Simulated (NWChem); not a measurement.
```json
[
 {"": "A", "SMILES": "S[Te]SC", "formula": "CH4S2Te", "geometry optimised at": "PBE0/def2-SVP"},
 {"": "B", "SMILES": "OB(F)OC=C", "formula": "C2H4BFO2", "geometry optimised at": "PBE-D3(BJ)/def2-SVP"},
 {"": "C", "SMILES": "F[Se]I", "formula": "SeIF", "geometry optimised at": "PBE-D3(BJ)/def2-SVP"},
 {"": "D", "SMILES": "[CH3][Ti]([F])=[S]", "formula": "CH3FSTi", "geometry optimised at": "PBE0/def2-SVP"}
]
```

Problem. Rank by dipole moment, lowest first, as NWChem gives it at r2SCAN0/def2-SVP; def2 core potentials past Kr. Flexible species stand in one conformer each, which need not be the lowest.

Solution. A (0.73 D), B (1.03 D), C (1.79 D), D (4.28 D)
